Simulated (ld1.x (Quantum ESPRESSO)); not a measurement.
# Cu (Z = 29) PAW: all-electron and pseudo phase curves

```json
{"Element": "copper (Cu)", "Generator": "ld1.x (Quantum ESPRESSO) 7.5", "Type": "PAW", "Functional": "PBE", "Relativity": "scalar-relativistic", "Frozen core": "[Ne]", "Valence charge": "19", "Reference configuration": "3s2 3p6 3d10 4s1 4p0", "Partial waves": "3s (bound): rcut 0.95, rcutus 1.30 bohr; 4s (bound): rcut 0.95, rcutus 1.30 bohr; 3p (bound): rcut 1.15, rcutus 1.35 bohr; 4p (bound, empty): rcut 1.15, rcutus 1.35 bohr; 3d (bound): rcut 1.20, rcutus 1.60 bohr; 3d channel at 3.1 Ry: rcut 1.20, rcutus 1.60 bohr", "Local potential": "all-electron potential smoothed inside 1.45 bohr (lloc = -1)", "Core correction": "Bessel-smoothed model core inside 0.60 bohr", "Augmentation charge": "PSQ, radius 0.90 bohr"}
```

The phase is arctan(r·u′/u) with u = r·R(r), unwrapped; energies in Ry, scanned from -10 to 5 Ry. A pole is an energy at which the radial function vanishes at the test radius. The pseudo phase is shifted by a multiple of π to meet the all-electron one at the reference energy, and phase errors are pseudo minus all-electron; the curves can meet again beyond the range given. Levels narrower than the energy grid can be missing from the lists of poles.

**Question.** For each channel, where are the poles, and over which energies does the pseudopotential scatter like the atom?

**Answer.**

```csv
channel,radius (bohr),reference energy (Ry),"poles, all-electron","poles, pseudo",unbroken range about the reference energy with phases within 0.05 rad,phase error 1 Ry above the reference energy (rad)
s,1.76,-0.34,-8.34,-8.34,the whole range,-0.002
p,1.76,-0.05,-5.14,-5.14,the whole range,-0.001
d,1.76,-0.37,0.17,0.17,the whole range,+0.002
```

Phases in the s channel:

```csv
E (Ry),all-electron,pseudo
-10.00,1.357,1.357
-9.76,1.350,1.350
-9.52,1.341,1.341
-9.28,1.327,1.327
-9.04,1.304,1.303
-8.80,1.246,1.245
-8.56,0.747,0.745
-8.32,-1.597,-1.597
-8.08,-1.702,-1.702
-7.84,-1.735,-1.735
-7.60,-1.753,-1.753
-7.36,-1.765,-1.765
-7.12,-1.775,-1.775
-6.88,-1.783,-1.783
-6.64,-1.791,-1.791
-6.40,-1.798,-1.798
-6.16,-1.805,-1.805
-5.92,-1.812,-1.812
-5.68,-1.819,-1.820
-5.44,-1.827,-1.827
-5.20,-1.835,-1.835
-4.96,-1.843,-1.843
-4.72,-1.852,-1.852
-4.48,-1.861,-1.862
-4.24,-1.872,-1.872
-4.00,-1.883,-1.883
-3.76,-1.895,-1.895
-3.52,-1.908,-1.908
-3.28,-1.922,-1.922
-3.04,-1.938,-1.938
-2.80,-1.956,-1.956
-2.56,-1.976,-1.976
-2.32,-1.999,-1.999
-2.08,-2.025,-2.025
-1.84,-2.055,-2.056
-1.60,-2.091,-2.091
-1.36,-2.133,-2.133
-1.12,-2.183,-2.183
-0.88,-2.245,-2.245
-0.64,-2.321,-2.321
-0.40,-2.416,-2.416
-0.16,-2.536,-2.536
0.08,-2.687,-2.688
0.32,-2.875,-2.876
0.56,-3.096,-3.097
0.80,-3.334,-3.336
1.04,-3.565,-3.568
1.28,-3.768,-3.772
1.52,-3.935,-3.940
1.76,-4.068,-4.073
2.00,-4.173,-4.179
2.24,-4.257,-4.263
2.48,-4.324,-4.330
2.72,-4.380,-4.386
2.96,-4.426,-4.432
3.20,-4.464,-4.471
3.44,-4.497,-4.504
3.68,-4.526,-4.533
3.92,-4.551,-4.559
4.16,-4.573,-4.581
4.40,-4.593,-4.601
4.64,-4.610,-4.619
4.88,-4.626,-4.636
```

Time and hardware: the calculation behind this needed 1.1 s (wall time) on one thread (processor not recorded).
